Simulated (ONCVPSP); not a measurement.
**Building the ONCV potential for Sn (Z = 50) (LDA (Perdew-Wang 92), scalar-relativistic).**

ONCVPSP 4.0.1 was run on this input:

```
# ATOM AND REFERENCE CONFIGURATION
# atsym  z   nc   nv     iexc    psfile
  Sn 50.00    8    3  -001012      upf
#
#   n    l    f
    1    0    2.00
    2    0    2.00
    2    1    6.00
    3    0    2.00
    3    1    6.00
    3    2   10.00
    4    0    2.00
    4    1    6.00
    4    2   10.00
    5    0    2.00
    5    1    2.00
#
# PSEUDOPOTENTIAL AND OPTIMIZATION
# lmax
    2
#
#   l,   rc,      ep,       ncon, nbas, qcut
    0    1.55    0.00    3    6    4.40
    1    1.55    0.00    4    9    4.50
    2    1.70    0.00    5    9    9.20
#
# LOCAL POTENTIAL
# lloc, lpopt,  rc(5),   dvloc0
    1    5    1.55    0.00
#
# VANDERBILT-KLEINMAN-BYLANDER PROJECTORs
# l, nproj, debl
    0    1    1.00
    1    0    3.00
    2    3    3.60
#
# MODEL CORE CHARGE
# icmod, fcfact, rcfact
    3    3.75    1.15
#
# LOG DERIVATIVE ANALYSIS
# epsh1, epsh2, depsh
   -2.00    5.00    0.02
#
# OUTPUT GRID
# rlmax, drl
    6.00    0.01
#
# TEST CONFIGURATIONS
# ncnf
    4
# nvcnf
#   n    l    f
    3
    4    2   10.00
    5    0    2.00
    5    1    1.00
#
    3
    4    2   10.00
    5    0    2.00
    5    1    0.00
#
    3
    4    2   10.00
    5    0    1.00
    5    1    0.00
#
    3
    4    2   10.00
    5    0    0.00
    5    1    4.00
#
```

Command:

```bash
oncvpsp.x < Sn.dat > Sn.out
```

Resulting log (shortened: citation, most of the input echo, consistency checks and plot data are left out):

```
ONCVPSP  (Optimized Norm-Conservinng Vanderbilt PSeudopotential)
scalar-relativistic version 4.0.1

#   n    l    f        energy (Ha)
    1    0    2.00    -1.0650008E+03
    2    0    2.00    -1.6081037E+02
    2    1    6.00    -1.4444786E+02
    3    0    2.00    -3.1012425E+01
    3    1    6.00    -2.5665022E+01
    3    2   10.00    -1.7407746E+01
    4    0    2.00    -4.9118186E+00
    4    1    6.00    -3.2913726E+00
    4    2   10.00    -9.5195564E-01
    5    0    2.00    -3.9728240E-01
    5    1    2.00    -1.4213463E-01

Reference configufation results
  iterations    21
  all-electron total energy (Ha)   -6.17186696D+03

Begin loop to  construct optimized pseudo wave functions
and semi-local pseudopoentials for all angular momenta

Calculating optimized projector #   1

 for l=   0

    Fraction of norm inside rc  0.137380
    Optimizing pswf for qcut=   4.40 a_B^-1,  ecut=   9.68 Ha
    Residual kinetic energy error=  3.22D-03 Ha
 ERROR pspot:  first pseudo wave function has node,          program will stop
 ERROR pspot: try changing psp parameters for this l
```

The run stopped because the optimised pseudo-wave of the first projector has a node, so the radial equation cannot be inverted for a potential.

The run took about 0.16 s on one core of a shared server CPU.
